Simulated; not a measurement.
Values are calculated unless marked as measured or tabulated.
Mean orbital radii <r> (bohr) of neutral californium, [Rn] 5f10 7s2, at several levels of relativity; Dirac values are averaged over j with weights 2j + 1. Spin-unpolarised spherical Kohn-Sham, LDA (Slater exchange, Perdew-Wang correlation), point nucleus unless stated (finite: rms radius 5.8435 fm), a radial shooting solver on a logarithmic mesh with Libxc functionals. A level marked "c x" has the speed of light scaled by that factor and shares open shells by 2j + 1; other Dirac levels either fill j = l - 1/2 first or share by 2j + 1.

shell  non-rel.  scalar-rel.  scalar-rel., finite nucleus  Dirac, 2j+1 shares  change of magnitude, last against first (%)
3d       0.1305       0.1279                       0.1279              0.1278                                        -2.06
4s       0.3369       0.2888                       0.2891              0.2885                                       -14.35
4p       0.3352       0.3142                       0.3142              0.3115                                        -7.07
4d       0.3289       0.3249                       0.3249              0.3251                                        -1.17
4f       0.3111       0.3157                       0.3157              0.3163                                        +1.67
5s       0.6830       0.5883                       0.5890              0.5891                                       -13.75
5p       0.7081       0.6668                       0.6668              0.6624                                        -6.44
5d       0.7759       0.7731                       0.7731              0.7748                                        -0.15
6s        1.562        1.300                        1.302               1.304                                       -16.53
6p        1.775        1.661                        1.661               1.650                                        -7.04
5f        1.087        1.205                        1.204               1.214                                       +11.64
7s        4.613        3.885                        3.892               3.885                                       -15.78

Time and hardware: 4 timed runs behind this took 0.13 to 0.21 s of wall time each, on one thread of Arm Neoverse V2. The hosts were shared, so the times are rough.
